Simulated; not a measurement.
Input (RI-MP2/def2-TZVPP): A basis named .json is the Basis Set Exchange file of that set.

Input:
```yaml
crystal:
  periodic: [false, false, false]
  atoms:
    - {symbol: C, position_ang: [-1.04934839, -0.01000115, -0.04078540]}
    - {symbol: Si, position_ang: [0.75946497, 0.00723832, 0.02951840]}
    - {symbol: H, position_ang: [-1.40732725, -0.61205719, -0.89091039]}
    - {symbol: H, position_ang: [-1.45130815, 1.00896482, -0.15684383]}
    - {symbol: H, position_ang: [-1.47778377, -0.43823725, 0.87920906]}
basis:
  gaussian:
    orbitals: def2-TZVPP
    fitting: {mean_field: def2-universal-jkfit, correlation: def2-TZVPP-RIFIT.json}
total_charge: 1
magnetization: {spin_polarized: false}
correlation: {method: mp2, electrons: outside_noble_gas}
```

Output:

```
WARN dft: RAYON_NUM_THREADS=1 ignored (pool sized by the plan → 1); use --threads N
Functional definition: HF
integrals: 0.03 GiB planned
257 factors; integrals over basis functions are off by at most 9.7e-1 eV
289 factors; integrals over basis functions are off by at most 6.7e-1 eV
mean field: 0.15 GiB planned
mean field evaluation 1: about -8926.4733 eV, gradient 4.9e1 eV
mean field evaluation 2: about -8930.7813 eV, gradient 2.4e1 eV
mean field evaluation 4: about -8932.1929 eV, gradient 5.7e-1 eV
mean field evaluation 8: about -8932.1957 eV, gradient 1.4e-6 eV
mean field -8932.19570642 eV, -328.2521377511 hartree, gradient 1.4e-6 eV, S^2 0.000000; 0 other end points of the search recorded, 0 dependent functions left out
6 core orbitals not correlated
reference -8932.19570642 eV, -328.2521377511 hartree; 5, 5 occupied and 104, 104 virtual orbitals, 289 factors
second order -6.72745379 eV of doubles, -0.00000000 eV of singles
Total energy: -8938.92316020 eV, -328.4993671177 hartree
```
